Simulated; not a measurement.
Correlation energies from several functionals, in hartree. Species: Br2+ [Ar] 3d10 4s2 4p3; Tl58+ [Ar] 3d5; Am2+ [Rn] 5f7; Og [Rn] 5f14 6d10 7s2 7p6. Calculated with a radial shooting solver on a logarithmic mesh with Libxc functionals: non-relativistic Kohn-Sham, exchange-only B88, spin-polarised, spherical densities, point nucleus. Every spin shell is full or empty, so the densities are truly spherical. Functionals are evaluated on that one density, not self-consistently.

functional     Br2+    Tl58+     Am2+       Og
PW92        -3.0365  -2.9851  -9.9550  -12.883
VWN5        -3.0511  -2.9940  -9.9946  -12.931
PZ          -3.0306  -2.9783  -9.9588  -12.905
Wigner      -1.6898  -1.1962  -4.9724  -6.4039
Chachiyo    -2.9910  -2.9504  -9.8450  -12.759
PBE         -1.6077  -1.2308  -5.9382  -7.8549
PBEsol      -1.8413  -1.4371  -6.6236  -8.7200
LYP         -1.6034  -1.2329  -5.1158  -6.5793
PW91        -1.7496  -1.4466  -6.3608  -8.3869
AM05        -2.8070  -2.7608  -9.4173  -12.233
OP (B88)    -1.5425  -1.2351  -5.0361  -6.4958
revTPSS     -1.6345  -1.2452  -5.9790  -7.9039
r2SCAN      -1.6269  -1.2466  -6.0031  -7.9095
B95         -1.9421  -1.8895  -7.4225  -9.8515
Tao-Mo      -1.5363  -1.1791  -5.8237  -7.7185

Cost: 4 timed runs behind this needed 0.18 to 0.51 s of wall time each, on one thread (processor not recorded).
